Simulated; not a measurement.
Caution: the highest occupied level lies above zero: the isolated polyanion is unbound against loss of an electron, or held by its Coulomb barrier alone, so the level follows the basis.  The multiplicity was assumed; other spin states weren't computed. The geometry has D5h symmetry (within 0.05 Å) and had no frequency check at the DFT level, so a distortion to lower symmetry isn't ruled out.

B3LYP has the VWN-RPA correlation part, as in Gaussian. 

Z-matrix (Å, degrees):
```
Ti
P 1 2.5585
P 2 2.1848 1 64.73
P 3 2.1848 2 107.98 1 -49.47
P 4 2.1848 3 108.01 2 0.00
P 2 2.1848 3 108.02 4 0.00
P 1 2.5586 2 108.02 3 -69.94
P 7 2.1848 1 64.73 2 -69.95
P 8 2.1848 7 107.99 1 -49.47
P 7 2.1848 8 108.01 9 0.01
P 10 2.1848 7 108.00 8 -0.01
```
Charge -2, spin multiplicity 1.

Give the HOMO, vertical detachment energy (Delta-SCF) and total energy at the level the program with B3LYP-D3(BJ)/def2-SVPD // PBE-D3(BJ)/def2-SVP.


```json
{
  "HOMO": "1.77 eV",
  "vertical detachment energy (Delta-SCF)": "-0.48 eV",
  "total_energy": "-4262.4024 Ha"
}
```
